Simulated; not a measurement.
**Which isomer of C3H8B gives these data?**

These gas-phase data were calculated for one isomer of C3H8B at B3LYP-D3(BJ)/def2-SVP (harmonic, unscaled wavenumbers; equilibrium rotational constants with average atomic masses):

- rotational constants: 7.818, 7.411, 3.991 GHz
- all wavenumbers above 1500 cm⁻¹: 3194, 3110, 3110, 3105, 3068, 3066, 2997, 2995
- dipole moment: 0.38 D (PBE0/def2-TZVPD)

Candidates:

(1) `CB[CH]C`, a doublet
(2) `[CH2]B(C)C`, a doublet

Question: Assign the data to one candidate and say why.

Answer: Candidate (2). No mode falls between 2350 and 2900 cm⁻¹, where the B–H stretch of (1) would stand.

The same quantities for all candidates:

```tsv
	rotational constants (GHz)	wavenumbers above 1500 cm⁻¹	dipole (D)	E above the lowest, B3LYP-D3(BJ)/def2-SVP (kcal/mol)
(1)	31.56, 3.331, 3.129	3122, 3103, 3097, 3060, 3026, 3003, 2981, 2540	1.20	5.6
(2)	7.818, 7.411, 3.991	3194, 3110, 3110, 3105, 3068, 3066, 2997, 2995	0.38	0.0
```

Each candidate is one conformer. Open shells are spin-unrestricted. Programs: an electronic-structure code.

Time and hardware: 6 timed runs behind this (inputs of 12 atoms) took 7.2 s to 1.9 min of wall time each (median 33 s), on 2 threads of Arm Neoverse V2. The hosts were shared, so the times are rough. The program was a development build.
